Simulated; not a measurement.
A set of 12 reactions (redistribution), with CCSD(T)/CBS values in kJ/mol:

```
                                                                                    reaction      ΔE
                  `N[SiH](F)[SiH2]O` + `C[SiH](N)CN` → `C[Si@H](N)[Si@@H](N)F` + `NC[SiH2]O`    -6.5
                                   `CO[SiH](O)O` + `BN[SiH2]C` → `C[SiH2]N[SiH](O)O` + `BOC`    28.4
                             `C[SiH2]F` + `[F][GaH][GaH2]` → `C[SiH2][GaH2]` + `[F][GaH][F]`    81.9
`[CH3][GeH]([NH2])[NH2]` + `C[SiH](F)[SiH2]S` → `[CH3][GeH]([NH2])[SH]` + `C[SiH](F)[SiH2]N`   -21.4
           `CO[SiH](F)O[SiH2]F` + `[CH3][SnH2][CH3]` → `[CH3][SnH2][SiH2]F` + `CO[SiH](F)OC`   199.2
            `[SiH3][C](=S)[GeH3]` + `NC1O[SiH2]O1` → `[GeH3][CH]1O[SiH2]O1` + `NC([SiH3])=S`   -19.0
                                         `O[SiH2]C(F)Br` + `BCBr` → `O[SiH2]CBr` + `BC(F)Br`   -17.7
                               `CS[SiH2]O[SiH3]` + `BOB(F)S` → `BO[SiH2]SC` + `FB(S)O[SiH3]`    -2.9
 `CO[SiH](F)O[SiH2]F` + `CN([SiH3])[SiH](O)O` → `CN([SiH2]F)[SiH](O)O` + `CO[SiH](F)O[SiH3]`    -1.0
       `C[SiH](O)[SnH3]` + `O[SiH](F)[NH][GeH3]` → `C[Si@H](O)N[Si@@H](O)F` + `[GeH3][SnH3]`  -106.1
                         `B[CH2][AlH2]` + `C=C[SiH](C)S` → `B[CH2][AlH][CH3]` + `C=C[SiH2]S`     1.1
                                 `B[CH2][AlH2]` + `FBOC[SiH3]` → `[AlH2][O]C[SiH3]` + `BCBF`    28.2
```

Isolated molecules relaxed with PBE0-D4/def2-TZVP; ΔE leaves out vibrations. CCSD(T)/CBS adds triple-zeta CCSD(T) − MP2 to the extrapolated MP2 energy (def2 sets, frozen cores). This one scheme is used for every species. DFT in def2-TZVPP. B3LYP here is the variant with VWN-RPA as its local correlation; programs differ in this. def2 core potentials past Kr. For Br, Ga, Ge, Sn outer-core shells are correlated without core-valence functions, which leaves a few kJ/mol of doubt a bond. Scalar relativity is left out up to krypton. Each species was taken in one conformer, which may not be the lowest. Close contacts that the SMILES don't draw, and that count in the energies: Br···B 2.32 Å in `BCBr`; Br···B 2.28 Å in `BC(F)Br`.

(1) Give the mean, mean absolute and largest difference (level minus CCSD(T)/CBS, kJ/mol) for: PBE-D4, r2SCAN-D4, PBE0-D4, B3LYP-D4, ωB97M-V, PBE0, HF/def2-TZVPP, SCS-MP2/def2-TZVPP, CCSD/def2-TZVPP, CCSD(T)/def2-TZVPP, HF/def2-QZVPP, HF/CBS(def2), MP2/CBS(def2), CCSD/CBS(def2). (Estimate.)

The largest T1 diagnostic in the set is 0.018, for `NC([SiH3])=S` (customary mark 0.02).

CCSD(T)/CBS is a level of theory with its own doubt, and the functionals carry their triple-zeta basis error, so these figures describe this set and don't rank the functionals.

## Answers

(1) The program gave:
```tsv
level	mean	mean absolute	largest
PBE-D4	-5.4	7.0	-31.2
r2SCAN-D4	-3.8	4.3	-18.7
PBE0-D4	-4.0	4.8	-21.8
B3LYP-D4	-3.1	3.3	-16.4
ωB97M-V	-2.3	2.5	-9.3
PBE0	-4.3	5.4	-23.6
HF/def2-TZVPP	-0.1	3.7	-8.7
SCS-MP2/def2-TZVPP	0.2	2.4	-5.7
CCSD/def2-TZVPP	-0.2	1.2	-5.0
CCSD(T)/def2-TZVPP	-0.5	1.4	-8.1
HF/def2-QZVPP	0.0	4.0	-9.4
HF/CBS(def2)	0.1	4.0	-9.5
MP2/CBS(def2)	0.4	1.6	10.6
CCSD/CBS(def2)	0.2	1.0	3.2
```

Wall-clock times of runs on species here (4 to 15 atoms): PBE-D4/def2-TZVPP single point (46 runs), 0.65 to 14 s each on 2 to 4 threads, plus one NVIDIA H100 GPU for 8 of the runs; r2SCAN-D4/def2-TZVPP single point (46 runs), 1.4 to 14 s each on 2 to 4 threads, plus one NVIDIA H100 GPU for 8 of the runs; B97M-V/def2-TZVPP single point (26 runs), 2 to 19 s each on 2 to 4 threads, plus one NVIDIA H100 GPU for one of the runs; MP2/def2-QZVPP single point (44 runs), 4.1 to 59 s each on 2 to 4 threads, plus one NVIDIA H100 GPU for 9 of the runs; PBE0-D4/def2-TZVP relaxation (46 runs), 4.8 s to 3.6 min each on 2 to 4 threads, plus one NVIDIA H100 GPU for 9 of the runs; PBE0-D4/def2-TZVP vibrational analysis (25 runs), 9 s to 6.3 min each on 2 to 4 threads, plus one NVIDIA H100 GPU for one of the runs. They ran on various AMD EPYC, Arm Neoverse and Intel Xeon processors (where recorded). Some hosts and some GPUs were shared, so the times are rough. The program was a development build.
